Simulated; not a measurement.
Values are calculated unless marked as measured or tabulated.
Question: Spin polarisation of the 5d4 shell in the tungsten ion W2+. Start: [Xe] 4f14 5d(up 2, down 2); electrons of 5d are moved from spin down to spin up, other shells keep equal spins. Level of theory: scalar-relativistic Kohn-Sham, BLYP, spin-polarised, spherical densities, finite nucleus; Fermi nuclear charge, rms radius of each element as measured or else 0.836 A^(1/3) + 0.57 fm (a radial shooting solver on a logarithmic mesh with Libxc functionals). Estimate the energy gained and the exchange splitting at a moment of 4 Bohr magnetons.

Answer: At moment 4 the spin-polarisation energy is -2.394 eV and the 5d exchange splitting 2.300 eV, that is 0.575 eV per Bohr magneton; E = -I m^2/4 would give I = 0.598 eV.

Of two timed runs behind this, the shorter took 0.21 s of wall time and the longer 0.24 s, on one thread (processor not recorded).
